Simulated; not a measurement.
`C=C[Si](N)(O)Cl` + CH₃OH → `C=C[Si](N)(Cl)OC` + H₂O  (ligand exchange at the Si–O bond)

Computed with an electronic-structure code on PBE0-D4/def2-TZVP structures; ΔE is electronic, products minus reactants. CCSD(T)/CBS adds triple-zeta CCSD(T) − MP2 to the extrapolated MP2 energy (def2 sets, frozen cores). This one scheme is used for every species. Functionals use def2-TZVPP. B3LYP here is the variant with VWN-RPA as its local correlation; programs differ in this. One conformer a species, not always the lowest.

`C=C[Si](N)(O)Cl`:

Z-matrix (Å, degrees):
```
Si
C 1 1.848
O 1 1.638 2 114.5
N 1 1.704 2 108.9 3 122.1
Cl 1 2.060 2 107.3 3 -113.6
C 2 1.331 1 123.0 3 -103.3
H 2 1.088 1 118.4 3 76.1
H 3 0.959 1 115.8 2 58.0
H 4 1.008 1 118.4 2 -168.1
H 4 1.008 1 119.4 2 52.0
H 6 1.086 2 121.5 1 -0.4
H 6 1.087 2 122.2 1 179.5
```

CH₃OH:

Z-matrix (Å, degrees):
```
C
O 1 1.409
H 1 1.097 2 112.4
H 1 1.090 2 107.0 3 -118.5
H 1 1.097 2 112.4 3 123.0
H 2 0.959 1 108.5 3 -61.6
```

`C=C[Si](N)(Cl)OC`:

```xyz
15

C     0.247   -2.780   -0.549
C    -0.039   -1.538   -0.926
Si    0.273   -0.026    0.085
N     1.460    1.060   -0.481
Cl    0.955   -0.586    1.951
O    -1.165    0.733    0.174
C    -1.394    1.941    0.866
H     0.058   -3.635   -1.193
H     0.678   -2.995    0.424
H    -0.478   -1.389   -1.912
H     2.416    0.965   -0.183
H     1.391    1.467   -1.400
H    -2.332    2.366    0.506
H    -0.587    2.660    0.696
H    -1.481    1.757    1.941
```

H₂O:

Z-matrix (Å, degrees):
```
O
H 1 0.960
H 1 0.960 2 105.1
```

(1) Is it downhill or uphill in electronic energy at CCSD(T)/CBS, and by how much? (Estimate.)

(2) What do these levels give: PBE-D4, r2SCAN-D4, PBE0-D4, B3LYP-D4, PBE, PBE0, HF/def2-TZVPP, SCS-MP2/def2-TZVPP, CCSD/def2-TZVPP, SCS-MP2/def2-QZVPP, MP2/CBS(def2), CCSD/CBS(def2)? (Estimate.)

Largest T1 diagnostic among the species: 0.011.

## Answers

(1) The program gave: Downhill: ΔE = -7.4 kJ/mol.

(2) The program gave: PBE-D4 -3.4, r2SCAN-D4 -2.7, PBE0-D4 -3.6, B3LYP-D4 -5.8, PBE 1.4, PBE0 0.9, HF/def2-TZVPP 2.9, SCS-MP2/def2-TZVPP -4.8, CCSD/def2-TZVPP -4.0, SCS-MP2/def2-QZVPP -6.0, MP2/CBS(def2) -9.2, CCSD/CBS(def2) -6.1 kJ/mol.

In def2-TZVPP, CCSD(T) changes the Hartree–Fock value by −8.2 kJ/mol (the triples alone add −1.3 kJ/mol) and MP2 changes it by −9.9 kJ/mol. The D4 term adds −7.5 kJ/mol with B3LYP and −4.5 kJ/mol with PBE0; it sums over pairs of atoms, weighted by their polarisabilities, and B3LYP, whose exchange is more repulsive, gets the larger term.

Wall-clock times of runs on species here (3 to 15 atoms): PBE0-D4/def2-TZVPP single point (4 runs), 0.2 to 7 s each on 2 threads, plus one NVIDIA H100 GPU for 2 of the runs; r2SCAN-D4/def2-TZVPP single point (4 runs), 0.45 to 7 s each on 2 threads, plus one NVIDIA H100 GPU for 2 of the runs; CCSD(T)/def2-TZVPP single point (4 runs), 0.3 to 19 s each on 2 threads, plus one NVIDIA H100 GPU for 2 of the runs; CCSD(T)/def2-QZVPP single point (2 runs), 1.4 to 87 s each on 2 threads. The processor was AMD EPYC 7R13 (where recorded). Some hosts and some GPUs were shared with other jobs. The program was a development build.
